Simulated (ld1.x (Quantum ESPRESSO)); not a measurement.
Pseudopotential generation for lutetium (Lu): TM, LDA (PZ), scalar-relativistic.

lutetium, norm-conserving Troullier–Martins (Kleinman–Bylander form), made with ld1.x (Quantum ESPRESSO) 7.5 (LDA (PZ), scalar-relativistic). Core [Xe], reference 4f14 5d1 6s2 6p0. Waves: 6s (bound): rc 3.05 bohr; 6p (bound, empty): rc 3.50 bohr; 5d (bound): rc 2.65 bohr; 4f (bound): rc 0.70 bohr. Local part: all-electron potential smoothed inside 2.10 bohr (lloc = -1). Core correction: none.

All-electron outer shells of the reference configuration (LDA (PZ), scalar-relativistic, ld1.x):

| shell | level (eV) | outermost node (bohr) | outermost maximum (bohr) |
| --- | --- | --- | --- |
| 5s | -61.19 | 0.57 | 1.04 |
| 5p | -31.78 | 0.61 | 1.19 |
| 4f | -9.81 | – | 0.47 |
| 6s | -4.81 | 1.41 | 3.00 |
| 5d | -1.92 | 0.68 | 1.84 |
| 6p | -1.40 | 1.73 | 4.32 |

Problem. Does the generator finish with these settings?

Solution. No. ld1.x (Quantum ESPRESSO) 7.5 stopped with "run_pseudo: Errors in PS-KS equation": the pseudo-atom solver did not find the valence states with the expected number of nodes, which is the usual sign of a ghost state.

The run behind this lasted 0.66 s of wall time on one thread (processor not recorded).
